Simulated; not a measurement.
Saddle point of CH3AlF2O, singlet (CH₃AlF₂O ([CH3][O][Al]([F])[F]) → AlHF₂ ([F][AlH][F]) + CH₂O ([CH2][O]) (still joined by a long Al–O bond); bonds formed: Al1–H4; bonds broken: C3–H4; bonds weakened to dative contacts: Al1–O2), PBE0-D4/def2-TZVP structure:

```xyz
8
angstrom
Al -0.8922 0.3237 0.6050
O 1.0325 0.2170 0.5359
C 1.0818 -0.3179 -0.5811
H -0.9897 -0.7509 -0.6197
F -1.3050 1.8572 0.1625
F -1.2853 -0.2454 2.0971
H 0.8209 0.2268 -1.4973
H 1.5369 -1.3105 -0.7024
```

Energies are electronic, without zero-point energy. Barriers and step energies count from the start structure reached by relaxing down the imaginary mode; all methods use the PBE0-D4 structures, on which another method's saddle can fall below an end. Computed with an electronic-structure code (basis: def2-TZVPP, with def2-QZVPP for the basis limit); correlated methods freeze the cores. B3LYP uses VWN-RPA correlation. Extrapolation: Hartree–Fock as exp(−7.88 √X), correlation as X^−2.97.

| method | barrier (kJ/mol) | step energy (kJ/mol) |
| --- | --- | --- |
| SPW92 | ? | 143.8 |
| PBE-D4 | ? | 128.5 |
| BLYP-D4 | 179.4 | 120.8 |
| r2SCAN-D4 | 185.0 | 134.1 |
| B97M-V | 178.6 | 118.8 |
| PBE0-D4 | ? | 136.3 |
| B3LYP-D4 | 191.4 | 128.2 |
| r2SCAN0-D4 | 196.6 | 139.8 |
| BHLYP-D4 | 202.0 | 133.0 |
| CAM-B3LYP-D4 | 199.7 | 131.8 |
| wB97X-V | 194.3 | 128.6 |
| wB97M-V | 193.0 | 127.3 |
| B2PLYP | 197.7 | 129.8 |
| PBE-QIDH | 204.7 | 140.6 |
| RPA on PBE | 188.3 | 116.8 |
| HF | 195.7 | 117.5 |
| MP2 | 210.6 | 138.7 |
| CCSD | 202.5 | 129.3 |
| CCSD(T) | 197.3 | 126.3 |

Task: Fill in the withheld barriers. (Judge from chemistry; the value comes from the calculation.)

Result: By the calculation: PBE0-D4 193.5; PBE-D4 179.2; SPW92 187.4 kJ/mol. Each is the energy of the saddle less that of the start structure, by the same method.

For comparison, the barrier by CCSD(T) at an estimated basis limit (MP2 extrapolated from triple and quadruple zeta, plus CCSD(T) − MP2 in triple zeta) is 199.2 kJ/mol.

No T1 diagnostic of these runs exceeds 0.017. The start structure is not quite a true minimum (one mode of 71i cm⁻¹).

Such eliminations are a main way in which metal alkyl precursors decompose in metal-organic vapour deposition.

Labels in which every atom is bracketed show which atoms are joined, not bond orders.

For scale, one of the runs: CCSD(T)/def2-TZVPP, 208 basis functions, launched by `dft run in.yaml --threads 4 --pin off --events-out ev --progress --plain --max-ram 9574MiB`. Hardware: 4 CPU threads of an Arm Neoverse V2, shared host. Wall time 55 s; peak host memory 3 GiB.
